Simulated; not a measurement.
Start from `B[SiH2][SiH2][SiH2]Cl` and change one atom or group to get `C[SiH2][SiH2]Cl`.

PBE0-D4/def2-TZVP geometries, multiplicity 1. Each molecule was computed in one conformer, which needn't be the lowest. `B[SiH2][SiH2][SiH2]Cl` holds a close contact that its SMILES doesn't draw: Cl···B 2.10 Å.

| property | `B[SiH2][SiH2][SiH2]Cl` |
| --- | --- |
| size of the dipole moment (B3LYP/def2-TZVPP) / D | 2.49 |
| zero-point energy (PBE0-D4/def2-TZVP) / kJ/mol | 196.3 |
| HOMO energy (B3LYP/def2-TZVPP) / eV | -7.30 |
| LUMO energy (ωB97M-V/def2-TZVPP) / eV | 0.55 |
| ideal-gas entropy at 298 K and 1 bar (rigid rotor, harmonic PBE0-D4/def2-TZVP) / J/(mol·K) | 391 |
| LUMO energy (PBE0/def2-TZVPP) / eV | -1.23 |

(1) What does the change do to each property? (Estimate.)

Results:

(1) Computed: 
```tsv
property	`C[SiH2][SiH2]Cl`	shift
size of the dipole moment (B3LYP/def2-TZVPP) / D	1.57	-0.92
zero-point energy (PBE0-D4/def2-TZVP) / kJ/mol	190.4	-5.9
HOMO energy (B3LYP/def2-TZVPP) / eV	-7.74	-0.44
LUMO energy (ωB97M-V/def2-TZVPP) / eV	1.31	0.76
ideal-gas entropy at 298 K and 1 bar (rigid rotor, harmonic PBE0-D4/def2-TZVP) / J/(mol·K)	362	-29
LUMO energy (PBE0/def2-TZVPP) / eV	-0.46	0.77
```

With PBE0 the HOMO falls by 0.43 eV and the LUMO rises by 0.77 eV, so the gap widens by about 1.20 eV. PBE moves the HOMO by -0.33 eV and ωB97M-V by -0.45 eV. The zero-point energy changes by -5.9 kJ/mol with -6 modes. Dipoles are sizes alone; their direction can turn. Modes under 60 cm⁻¹, often nearly free rotors, make the harmonic entropy too high.

B3LYP here is the variant with VWN-RPA as its local correlation; programs differ in this.

Wall-clock times of runs on species here (11 to 13 atoms): PBE0-D4/def2-TZVPP single point (2 runs), 6.5 to 8.5 s each; B97M-V/def2-TZVPP single point (2 runs), 14 to 17 s each; wB97M-V/def2-TZVPP single point (2 runs), 18 to 27 s each; PBE0-D4/def2-TZVP relaxation (2 runs), 72 s to 1.7 min each; PBE0-D4/def2-TZVP vibrational analysis (2 runs), 4.8 to 7.8 min each. They ran on 2 to 4 threads of Intel Xeon Platinum 8259CL (where recorded). Some hosts were shared, so the times are rough. The program was a development build.
